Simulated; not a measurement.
Results of a calculation; reference values are marked as such.
All-electron atom: the mercury ion Hg+ in [Xe] 4f14 5d8 6s1 6p2 (not the ground configuration). Code: a radial shooting solver on a logarithmic mesh with Libxc functionals. Model: Dirac Kohn-Sham, RPBE, spin-unpolarised, spherical densities, finite nucleus; open shells fill j = l - 1/2 first; Fermi nuclear charge, rms radius 5.4648 fm.

Normalised radial functions P(r) = r R(r) (large component), r in bohr:

| r | 6p1/2 |
|---|---|
| 0.001965 | 0.0064 |
| 0.002728 | 0.0093 |
| 0.003787 | 0.0136 |
| 0.005257 | 0.0201 |
| 0.007239 | 0.0294 |
| 0.01005 | 0.0428 |
| 0.01395 | 0.0604 |
| 0.01937 | 0.0800 |
| 0.02688 | 0.0951 |
| 0.03732 | 0.0922 |
| 0.0518 | 0.0537 |
| 0.07134 | -0.0239 |
| 0.09904 | -0.1123 |
| 0.1375 | -0.1277 |
| 0.1908 | -0.0062 |
| 0.2649 | 0.1650 |
| 0.3678 | 0.1608 |
| 0.5105 | -0.0871 |
| 0.7031 | -0.3043 |
| 0.976 | -0.1967 |
| 1.355 | 0.2059 |
| 1.881 | 0.5750 |
| 2.611 | 0.6630 |
| 3.625 | 0.4760 |
| 5.032 | 0.2219 |
| 6.929 | 0.0622 |
| 9.619 | 0.0080 |
| 13.35 | 0.0004 |
| 18.54 | 0.0000 |

6p1/2: eigenvalue -11.098 eV, 4 radial nodes at r = 0.0655, 0.193, 0.464, 1.16 bohr, <r> = 2.87 bohr, 90 % of the charge inside 4.25 bohr.

Timing: the calculation behind this took 0.27 s on one thread (processor not recorded).
